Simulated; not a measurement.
Geometry (Å), basis cc-pwCVTZ:
```xyz
3

S      0.00000     0.00000    -1.55271
C      0.00000     0.00000     0.00000
S      0.00000     0.00000     1.55271
```

Output of a run of the program:

```
Functional definition: HF
integrals: 0.43 GiB planned
961 factors; integrals over basis functions are off by at most 1.3e-3 eV
mean field: 0.51 GiB planned
mean field evaluation 1: about -22665.2546 eV, gradient 1.3e1 eV
mean field evaluation 2: about -22665.6817 eV, gradient 1.4e1 eV
mean field evaluation 4: about -22666.3180 eV, gradient 3.0e0 eV
mean field evaluation 8: about -22666.3486 eV, gradient 1.1e-1 eV
mean field evaluation 16: about -22665.6597 eV, gradient 7.9e0 eV
mean field -22666.34863988 eV, -832.9729487127 hartree, gradient 5.8e-6 eV, S^2 0.000000; 0 other end points of the search recorded, 0 dependent functions left out
2 core orbitals not correlated
reference -22666.34863988 eV, -832.9729487127 hartree; 17, 17 occupied and 142, 142 virtual orbitals, 961 factors
second order -29.50265124 eV of doubles, -0.00000000 eV of singles
coupled cluster: 0.91 GiB planned
cycle   1  -29.00216439 eV  change    5.0e-1 eV  update   1.4e-1
cycle   2  -29.58285705 eV  change   -5.8e-1 eV  update   5.1e-2
cycle   3  -29.72375172 eV  change   -1.4e-1 eV  update   2.0e-2
cycle   4  -29.70376800 eV  change    2.0e-2 eV  update   6.0e-3
cycle   5  -29.70097793 eV  change    2.8e-3 eV  update   2.5e-3
cycle   6  -29.70190733 eV  change   -9.3e-4 eV  update   5.0e-4
cycle   7  -29.70162270 eV  change    2.8e-4 eV  update   1.3e-4
cycle   8  -29.70157832 eV  change    4.4e-5 eV  update   3.3e-5
cycle   9  -29.70158198 eV  change   -3.7e-6 eV  update   1.1e-5
perturbative correction -1.13922205 eV, -0.0418656380 hartree
Total energy: -22697.18944391 eV, -834.1063273559 hartree
```

Task: Write an input that produces this run.

Result: This is not unique; one that fits is 
Input:
```yaml
crystal:
  periodic: [false, false, false]
  atoms:
    - {symbol: S, position_ang: [-0.00000000, -0.00000000, -1.55270754]}
    - {symbol: C, position_ang: [0.00000000, 0.00000000, 0.00000000]}
    - {symbol: S, position_ang: [0.00000000, 0.00000000, 1.55270754]}
basis:
  gaussian:
    orbitals: cc-pwCVTZ.json
magnetization: {spin_polarized: false}
correlation: {method: ccsd_t, frozen_orbitals: {C: 0, S: 1}}
```
A basis named .json is the Basis Set Exchange file of that set.
